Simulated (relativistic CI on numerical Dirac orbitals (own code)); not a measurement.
Cm⁶⁺ (5f4) in a crystal field

Calculated by Dirac-Coulomb-Breit CI, orbitals from a KLI potential per configuration, a model potential for QED, one configuration in a parametric crystal field, unscaled Slater integrals (own radial code). With so little scaling, terms lie 10 to 35 % too far apart, which can change the order of excited levels.

Field parameters in Wybourne normalisation; cubic f-shell fields have B⁴₄ = √(5/14) B⁴₀ and B⁶₄ = −√(7/2) B⁶₀. The field is a parameter set, without covalency.

S and J are read from ⟨S²⟩ = S(S + 1) and ⟨J²⟩ = J(J + 1) of each level; they are not fictitious spins.

C2v, B20 = 60, B22 = 440, B40 = 130, B42 = -1160, B44 = 1880, B60 = 4300, B62 = -1570, B64 = -3150, B66 = 3150 cm⁻¹, the lowest 10 levels:

```
E (cm⁻¹)  Degeneracy     S     J
     0.0           1  1.85  4.02
     135           1  1.85  4.02
     154           1  1.85  4.02
     365           1  1.85  4.02
     544           1  1.85  4.04
     835           1  1.85  4.06
     860           1  1.84  4.03
    1092           1  1.84  4.03
    1444           1  1.84  4.04
    7040           1  1.93  5.01
```

C2v, B20 = -1020, B22 = -1530, B40 = -5050, B42 = -1850, B44 = -3860, B60 = -1720, B62 = 310, B64 = -2740, B66 = -1910 cm⁻¹, the lowest 16 levels:

```
E (cm⁻¹)  Degeneracy     S     J
     0.0           1  1.84  4.00
     598           1  1.84  4.02
     610           1  1.84  4.02
    1148           1  1.84  4.01
    1289           1  1.84  4.01
    1417           1  1.86  4.01
    1650           1  1.84  4.01
    1745           1  1.86  4.02
    1840           1  1.84  4.01
    7457           1  1.92  4.97
    7473           1  1.92  4.98
    7528           1  1.93  5.00
    7562           1  1.92  5.00
    7783           1  1.93  5.00
    7926           1  1.92  4.99
    7953           1  1.93  5.00
```

D3d, B20 = -2970, B40 = 3280, B43 = 10330, B60 = 1740, B63 = -4190, B66 = 1670 cm⁻¹, the lowest 10 levels:

| E (cm⁻¹) | Degeneracy | Irrep | S | J |
| --- | --- | --- | --- | --- |
| 0.0 | 1 | A1 | 1.84 | 4.00 |
| 865 | 2 | E | 1.84 | 4.03 |
| 1392 | 1 | A2 | 1.84 | 4.02 |
| 1762 | 2 | E | 1.84 | 4.01 |
| 2422 | 2 | E | 1.85 | 4.04 |
| 3078 | 1 | A1 | 1.86 | 4.03 |
| 7680 | 2 | E | 1.92 | 4.98 |
| 7885 | 1 | A1 | 1.92 | 4.93 |
| 8193 | 2 | E | 1.92 | 4.94 |
| 8372 | 1 | A2 | 1.91 | 4.96 |

Oh, B40 = 6020, B60 = 2950 cm⁻¹, the lowest 16 levels:

```csv
E (cm⁻¹),Degeneracy,Irrep,S,J
0.0,3,T2,1.84,4.02
433,1,A1,1.86,4.03
914,3,T1,1.85,4.06
1563,2,E,1.84,4.03
7225,2,E,1.92,4.96
7377,3,T2,1.93,5.02
7405,3,T1,1.92,4.99
7933,3,T1,1.93,5.02
13040,3,T1,1.90,5.92
13090,3,T2,1.90,5.96
13197,1,A2,1.90,5.99
13219,1,A1,1.90,6.00
13318,2,E,1.88,5.86
13481,3,T2,1.89,5.98
16294,2,E,1.58,3.71
17111,3,T2,1.63,4.82
```

Oh, B40 = -7460, B60 = 4710 cm⁻¹, the lowest 16 levels:

| E (cm⁻¹) | Degeneracy | Irrep | S | J |
| --- | --- | --- | --- | --- |
| 0.0 | 1 | A1 | 1.86 | 4.02 |
| 1266 | 3 | T1 | 1.85 | 4.11 |
| 2128 | 3 | T2 | 1.86 | 4.09 |
| 3116 | 2 | E | 1.82 | 4.07 |
| 8219 | 3 | T2 | 1.92 | 4.98 |
| 8720 | 2 | E | 1.92 | 5.07 |
| 8901 | 3 | T1 | 1.93 | 5.08 |
| 9477 | 3 | T1 | 1.91 | 4.94 |
| 13752 | 1 | A2 | 1.91 | 5.97 |
| 14171 | 3 | T2 | 1.91 | 6.03 |
| 14317 | 3 | T1 | 1.89 | 5.97 |
| 14542 | 1 | A1 | 1.89 | 6.04 |
| 14678 | 3 | T2 | 1.86 | 5.63 |
| 15218 | 2 | E | 1.88 | 5.86 |
| 18047 | 3 | T2 | 1.60 | 4.56 |
| 18246 | 2 | E | 1.67 | 5.53 |

The next free-ion level lies 6689 cm⁻¹ above the lowest; the field splits the ground level into components whose J stays near 4 as long as their spread is small against that gap.

Levels of this model without a field, named by their leading LS term: ⁵I4 0, ⁵I5 6689, ⁵I6 12456, ⁵F2 16224, ⁵I7 17111, ⁵F1 18675, ³G4 19979, ⁵I8 20953 cm⁻¹.
